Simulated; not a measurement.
Gas-phase electronic energies from the program, PBE0-D4/def2-TZVP geometries. CBS: MP2 limit from def2 TZ/QZ plus the TZ coupled-cluster correction, frozen cores. This one scheme is used for every species. DFT in def2-TZVPP. Scalar relativity is left out up to krypton. Each species was taken in one conformer, which may not be the lowest.

Consider the cleavage of the Zn–B bond: `[OH][Zn][B](F)F` + NH₃ → `[NH2][Zn][OH]` + `FBF`.

(1) Is it downhill or uphill in electronic energy at CCSD(T)/CBS, and by how much? (An estimate is asked.)

(2) What do these levels give: PBE-D4, r2SCAN-D4, PBE0, RPA@PBE/def2-TZVPP, CCSD/def2-TZVPP, HF/def2-QZVPP? (An estimate is asked.)

Largest T1 diagnostic among the species: 0.017.

Results:

(1) The calculation gave: Downhill: ΔE = -20.9 kJ/mol.

(2) The calculation gave: PBE-D4 -4.5, r2SCAN-D4 -13.1, PBE0 -9.3, RPA@PBE/def2-TZVPP -20.4, CCSD/def2-TZVPP -21.6, HF/def2-QZVPP -28.8 kJ/mol.

From PBE to PBE0 (25 % exact exchange), in def2-TZVPP and without D4, ΔE moves by −4.4 kJ/mol. Leaving LDA and LC-ωPBE aside and taking each functional with its dispersion term where it has one, the values, not all of them listed here, spread over 15.1 kJ/mol, from B2PLYP to revPBE-D4.

Wall-clock times of runs on species here (4 to 6 atoms): revPBE-D4/def2-TZVPP single point (4 runs), 0.55 to 1.6 s each; PBE0-D4/def2-TZVP vibrational analysis (4 runs), 7.5 to 66 s each. They ran on 2 to 4 threads of AMD EPYC 7R13 or Arm Neoverse V1 (where recorded). Some hosts were shared, so the times are rough. The program was a development build.
